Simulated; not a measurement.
A set of 12 reactions (redistribution), with CCSD(T)/CBS values in kJ/mol:

```csv
reaction,ΔE
`C[O][In]([SH])[O][SiH3]` + `[OH][Al]([OH])[Cl]` → `C[O][In]([SH])[Cl]` + `[OH][Al]([OH])[O][SiH3]`,-67.3
`[CH3][GeH]([NH2])[SiH3]` + `[AlH2][SiH2]Cl` → `[CH3][GeH]([SiH3])[Cl]` + `N[SiH2][AlH2]`,-25.0
`[CH3][GeH]([NH2])[SiH3]` + `CC[AsH]N` → `[CH3][GeH]([NH2])[NH2]` + `CC[AsH][SiH3]`,-64.2
`CNB[SiH2]C` + `[BH2][GaH][SiH3]` → `[BH2][GaH][SiH2]C` + `CNB[SiH3]`,0.1
`[CH3][Hf]([OH])([OH])[F]` + `[NH2][GeH]([OH])[F]` → `[OH][Hf]([OH])([OH])[F]` + `[CH3][GeH]([NH2])[F]`,-118.4
`O[SiH2]O[SiH2]O` + `[GeH3][CH2]Br` → `O[SiH2]CBr` + `O[SiH2][O][GeH3]`,75.3
`N#[C][GeH]([Cl])[Cl]` + `O[SiH](F)F` → `[OH][GeH]([Cl])[Cl]` + `N#C[SiH](F)F`,58.7
`[CH3][Hf]([OH])([OH])[F]` + `CC[N](C)[GaH][CH3]` → `CC[N](C)[Hf]([OH])([OH])[F]` + `[CH3][GaH][CH3]`,-29.3
`CB(O)[SiH2]O` + `C=[N][Al]([SiH3])[SiH3]` → `CB(O)[SiH2][SiH3]` + `C=[N][Al]([OH])[SiH3]`,-42.3
`C[B](C)[InH2]` + `C=[CH][AlH2]` → `C[B](C)[AlH2]` + `C=[CH][InH2]`,47.7
`C[Si]1(Br)CN1` + `O[SiH2]B(F)Cl` → `C[Si]1(Cl)CN1` + `O[SiH2]B(F)Br`,5.3
`N[SiH2]CS` + `[CH3][GaH][S]S` → `SC[SiH2]SS` + `[CH3][GaH][NH2]`,40.2
```

Isolated molecules relaxed with PBE0-D4/def2-TZVP; ΔE leaves out vibrations. CCSD(T)/CBS adds triple-zeta CCSD(T) − MP2 to the extrapolated MP2 energy (def2 sets, frozen cores). This one scheme is used for every species. Functionals use def2-TZVPP. B3LYP here is the variant with VWN-RPA as its local correlation; programs differ in this. def2 core potentials past Kr. For As, Br, Ga, Ge, Hf, In outer-core shells are correlated without core-valence functions, which leaves a few kJ/mol of doubt a bond. Scalar relativity is left out up to krypton. One conformer a species, not always the lowest.

Q: Give the mean, mean absolute and largest difference (level minus CCSD(T)/CBS, kJ/mol) for: r2SCAN-D4, PBE0-D4, B3LYP-D4, ωB97M-V, B2PLYP, r2SCAN, PBE0, HF/def2-TZVPP, CCSD/def2-TZVPP, HF/def2-QZVPP, SCS-MP2/def2-QZVPP, HF/CBS(def2), MP2/CBS(def2), CCSD/CBS(def2). (An estimate is asked.)

A: The calculation gave: 
```tsv
level	mean	mean absolute	largest
r2SCAN-D4	-0.1	2.5	5.4
PBE0-D4	-0.2	3.0	6.6
B3LYP-D4	-0.2	3.3	7.9
ωB97M-V	-0.2	2.3	4.9
B2PLYP	-0.8	2.6	-7.0
r2SCAN	-0.2	2.6	5.2
PBE0	-0.5	3.5	7.3
HF/def2-TZVPP	-2.0	4.8	-19.4
CCSD/def2-TZVPP	-0.4	1.7	-5.2
HF/def2-QZVPP	-2.0	4.6	-19.9
SCS-MP2/def2-QZVPP	-1.0	1.4	-4.1
HF/CBS(def2)	-2.0	4.6	-19.9
MP2/CBS(def2)	-0.8	2.0	-5.8
CCSD/CBS(def2)	-0.3	0.9	-3.4
```

The largest T1 diagnostic in the set is 0.016, for `C=[N][Al]([SiH3])[SiH3]` (customary mark 0.02).

CCSD(T)/CBS is a level of theory with its own doubt, and the functionals carry their triple-zeta basis error, so these figures describe this set and don't rank the functionals.

Wall-clock times of runs on species here (6 to 18 atoms): PBE0-D4/def2-TZVPP single point (46 runs), 1 to 13 s each on 2 to 4 threads, plus one NVIDIA H100 GPU for 3 of the runs; B97M-V/def2-TZVPP single point (39 runs), 1.9 to 15 s each on 2 to 4 threads, plus one NVIDIA H100 GPU for 3 of the runs; CCSD(T)/def2-QZVPP single point (3 runs), 8.5 s to 2.7 min each on one NVIDIA H100 GPU, with 2 threads; PBE0-D4/def2-TZVP vibrational analysis (37 runs), 34 s to 4.7 min each on 2 to 4 threads, plus one NVIDIA H100 GPU for one of the runs. They ran on various AMD EPYC, Arm Neoverse and Intel Xeon processors (where recorded). Some hosts and some GPUs were shared, and the program was a development build.
